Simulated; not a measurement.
Results of a calculation; reference values are marked as such.
The dysprosium ion Dy63+, configuration [He] 2s0.5 2p0.5 (fractional occupations, a model configuration). Code: a radial shooting solver on a logarithmic mesh with Libxc functionals. Model: Dirac Kohn-Sham, RPBE, spin-unpolarised, spherical densities, point nucleus; open shells fill j = l - 1/2 first.

Unscreened Slater integrals over Kohn-Sham orbitals (hartree). Large and small components are both included. Empty in this configuration: 2p3/2.

integral          value
F0(2p1/2,2p1/2)  13.057
F0(2p1/2,2s1/2)  11.571
G1(2p1/2,2s1/2)  6.0195
F0(2p1/2,1s1/2)  17.887
G1(2p1/2,1s1/2)  3.3020
F0(2p1/2,2p3/2)  12.450
G2(2p1/2,2p3/2)  5.6050
F0(2s1/2,2s1/2)  10.686
F0(2s1/2,1s1/2)  15.288
G0(2s1/2,1s1/2)  1.7960
F0(2s1/2,2p3/2)  11.161
G1(2s1/2,2p3/2)  6.2112
F0(1s1/2,1s1/2)  45.082
F0(1s1/2,2p3/2)  16.110
G1(1s1/2,2p3/2)  3.0121
F0(2p3/2,2p3/2)  11.940
F2(2p3/2,2p3/2)  5.7321

The run behind this needed 0.03 s on one thread (processor not recorded).
